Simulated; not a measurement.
Compare A (`C[SiH2][O][GeH3]`) with its isomer B (`CO[SiH2][GeH3]`).

Isolated molecules relaxed with PBE0-D4/def2-TZVP; ΔE leaves out vibrations. CCSD(T)/CBS adds triple-zeta CCSD(T) − MP2 to the extrapolated MP2 energy (def2 sets, frozen cores). DFT in def2-TZVPP. B3LYP here is the variant with VWN-RPA as its local correlation; programs differ in this. For Ge outer-core shells are correlated without core-valence functions, which leaves a few kJ/mol of doubt a bond. Scalar relativity is left out up to krypton. One conformer a species, not always the lowest.

Task: Which isomer does CCSD(T)/CBS put lower? Give the gap. (Estimate.)

Result: The calculation gave: A, by 128.1 kJ/mol.

Task: Give E(B) − E(A) in kJ/mol with B3LYP, B2PLYP, CCSD(T)/def2-TZVPP, PBE0-D4, LDA (SPW92), B3LYP-D4, PBE-D4. (Estimate.)

Result: Computed: B3LYP 120.9, B2PLYP 129.4, CCSD(T)/def2-TZVPP 129.5, PBE0-D4 114.1, LDA (SPW92) 104.1, B3LYP-D4 120.1, PBE-D4 106.8. None reverses the order clearly.

Task: Does the order hold for the free energy at 298.15 K (harmonic terms from PBE0-D4)? (Best estimate.)

Result: the program gave: Yes: G(B) − G(A) = +132.8 kJ/mol, for one conformer each. Modes under 60 cm⁻¹, often nearly free rotors, make the harmonic entropy too high.

Largest T1 diagnostic: 0.012.

At CCSD(T), def2-SVP lies −7.5 kJ/mol from the extrapolated value and def2-TZVPP +1.3 kJ/mol. From BLYP to BHLYP (50 % exact exchange), in def2-TZVPP and without D4, E(B) − E(A) moves by +14.6 kJ/mol.

Wall times of runs on species here (12 atoms): PBE-D4/def2-TZVPP single point (2 runs), 2.7 to 2.8 s each; B3LYP-D4/def2-TZVPP single point (2 runs), 5.5 to 6 s each; PBE0-D4/def2-TZVP relaxation (2 runs), 30 to 44 s each; CCSD(T)/def2-TZVPP single point (2 runs), 3.8 to 4 min each. They ran on 4 threads of Arm Neoverse V1 or Arm Neoverse V2. The hosts were shared, so the times are rough. The program was a development build.
